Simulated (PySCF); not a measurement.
Compound: C4H6Cl3 (doublet state).
Geometry (GFN2-xTB, Å), atoms numbered from 1 in this order:
```xyz
13
C4H6Cl3 angstrom
C      1.530    0.595    0.713
C      0.922   -0.607    0.119
C     -0.262   -0.289   -0.817
C     -1.487    0.192   -0.064
Cl    -2.789    0.592   -1.222
Cl    -1.138    1.645    0.890
Cl    -2.103   -1.065    1.032
H      1.834    1.408    0.083
H      1.744    0.651    1.760
H      1.660   -1.132   -0.506
H      0.598   -1.301    0.895
H      0.031    0.491   -1.522
H     -0.546   -1.181   -1.378
```

The hyperfine couplings belong to this conformer and change with its torsions.

As a line formula: `ClC(CC[CH2])(Cl)Cl` [radical].

Method: PySCF, UKS B3LYP, pcH-1 on C Cl H, non-relativistic, mean-field spin-orbit, GIAO. Isolated species at its GFN2-xTB geometry (one conformer only). Couplings are sensitive to structure, and on GFN2-xTB geometries they can be far from those on DFT ones. No stability test was run, so a lower SCF solution isn't excluded.

Principal values of hyperfine tensors in MHz (contact, dipolar and spin–orbit terms together), for some of the nuclei:

```tsv
atom	isotope	A1	A2	A3
C1	13C	11.55	12.39	260.13
H9	1H	-105.11	-65.97	-24.74
H8	1H	-102.00	-64.01	-22.29
C3	13C	35.27	36.01	47.56
C2	13C	-36.24	-34.63	-31.69
Cl6	35Cl	15.42	15.73	39.87
H11	1H	1.80	3.16	16.43
Cl5	35Cl	3.88	4.03	7.03
```

(1) Split each tensor into its isotropic and traceless parts, and turn a_iso into mT with g = 2.0022.

(2) What spin density at the nucleus of C1 lies behind its contact coupling (g_N = 1.40482)?

(3) H10 (1H, g_N = 5.58569) isn't in the table. Its spin density at the nucleus is 0.03007 bohr⁻³. What is its contact coupling?

(4) Which nucleus of the table has the largest anisotropic coupling, and what is its form?

(5) In a single crystal, with the field along each principal axis of the tensor of C1 in turn, what first-order splitting does this nucleus give (isotropic g, quadrupole terms neglected)?

Answers

(1) a_iso is a third of the trace, T = A − a_iso, and a(mT) = a(MHz)/(g × 13.996). The tensors hold a spin–orbit part: the run splits a_iso into a_FC + a_SO, and T includes its anisotropic share.

```
atom  a_iso (MHz)    a_FC   a_SO  a_iso (mT)      T1      T2      T3
  C1        94.69   94.81  -0.12       3.379  -83.14  -82.30  165.44
  H9       -65.27  -65.29   0.02      -2.329  -39.83   -0.70   40.53
  H8       -62.77  -62.78   0.02      -2.240  -39.23   -1.24   40.48
  C3        39.61   39.61   0.00       1.414   -4.35   -3.60    7.95
  C2       -34.19  -34.20   0.01      -1.220   -2.05   -0.44    2.50
 Cl6        23.67   23.79  -0.12       0.845   -8.25   -7.94   16.20
 H11         7.13    7.13   0.00       0.254   -5.33   -3.97    9.30
 Cl5         4.98    4.96   0.02       0.178   -1.10   -0.95    2.05
```

(2) a_FC = (2μ0/3) gₑ μB g_N μN ρ(0)/(2S·h) = 800.24 MHz × g_N × ρ(0)/(2S), with ρ in bohr⁻³. With a_FC = 94.81 MHz and 2S = 1, ρ(0) = 0.08434 bohr⁻³.

(3) By the same relation, a_FC = 134.4 MHz. Its full tensor has the principal values 128.48, 131.05, 143.69 MHz.

(4) C1: -83.1, -82.3, 165.4 MHz (the dipolar term alone has -83.0, -82.3, 165.3), axial, in the ratio −1:−1:+2, the form that spin in one p orbital centred on that nucleus gives.

(5) 2 lines (I = 1/2), spaced by |A_i|/(g × 13.996): 0.41, 0.44, 9.28 mT along the axes of A1, A2 and A3.

The PySCF run behind this (13 atoms in its input) needed 81 s (wall time) on one thread of Arm Neoverse V1, with a peak memory of 1 GiB. The host was shared with other jobs.
